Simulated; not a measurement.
Computed with an electronic-structure code on PBE0-D4/def2-TZVP structures; ΔE is electronic, products minus reactants. CCSD(T)/CBS is the MP2 limit (def2-TZVPP, def2-QZVPP) plus CCSD(T) − MP2 in def2-TZVPP, frozen cores. This one scheme is used for every species. One conformer a species, not always the lowest. Close contacts that the SMILES don't draw, and that count in the energies: S···Al 2.52 Å in `[CH3][Al]([CH3])[CH2]S`.

`[CH3][Al]([CH3])[OH]` + `O=CCS` → `[CH3][Al]([CH3])[CH2]S` + `O=CO`  (formal exchange of groups at the Al–O bond)

```json
{"species": "`[CH3][Al]([CH3])[OH]`", "CCSD(T)/CBS(def2) energy (Eh)": "-397.58789"}
{"species": "`O=CCS`", "CCSD(T)/CBS(def2) energy (Eh)": "-551.43661"}
{"species": "`[CH3][Al]([CH3])[CH2]S`", "CCSD(T)/CBS(def2) energy (Eh)": "-759.38938"}
{"species": "`O=CO`", "CCSD(T)/CBS(def2) energy (Eh)": "-189.60296"}
```

**Question.** Work out ΔE.

**Answer.** ΔE = (-759.38938) + (-189.60296) − (-397.58789) − (-551.43661) = 0.03216 Eh = +84.4 kJ/mol.

Largest T1 diagnostic among the species: 0.016.

At CCSD(T), def2-SVP lies −13.7 kJ/mol from the extrapolated value and def2-TZVPP −4.3 kJ/mol. From BLYP to BHLYP (50 % exact exchange), in def2-TZVPP and without D4, ΔE moves by +5.7 kJ/mol.

Wall times of runs on species here (5 to 14 atoms): PBE0-D4/def2-TZVPP single point (4 runs), 1.5 to 6.5 s each on 2 to 4 threads; CCSD(T)/def2-QZVPP single point, 8 min on 2 threads. They ran on various AMD EPYC, Arm Neoverse and Intel Xeon processors (where recorded). Some hosts were shared with other jobs. The program was a development build.
